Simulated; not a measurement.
Question: Name a neutral molecule of C, N, O, Si and H with HOMO energy (B3LYP/def2-TZVPP) between -7.10 and -6.80 eV and HOMO energy (PBE0/def2-TZVPP) between -7.45 and -7.15 eV (PBE0-D4/def2-TZVP geometry).

Answer: `CN([SiH3])[SiH2]O` (-7.04 eV, -7.26 eV); `CN([SiH2]O)[SiH2]O` (-7.01 eV, -7.23 eV); `CN([SiH3])[SiH](O)O` (-7.05 eV, -7.28 eV). Other molecules can fit too; these were computed, each in one conformer that needn't be the lowest.

B3LYP here is the variant with VWN-RPA as its local correlation; programs differ in this.

Wall times of runs on species here: PBE0-D4/def2-TZVP relaxation (3 runs), 63 s to 1.9 min each. They ran on one NVIDIA H100 GPU, with 2 threads of AMD EPYC 7R13. Shared hosts and GPUs; development build.
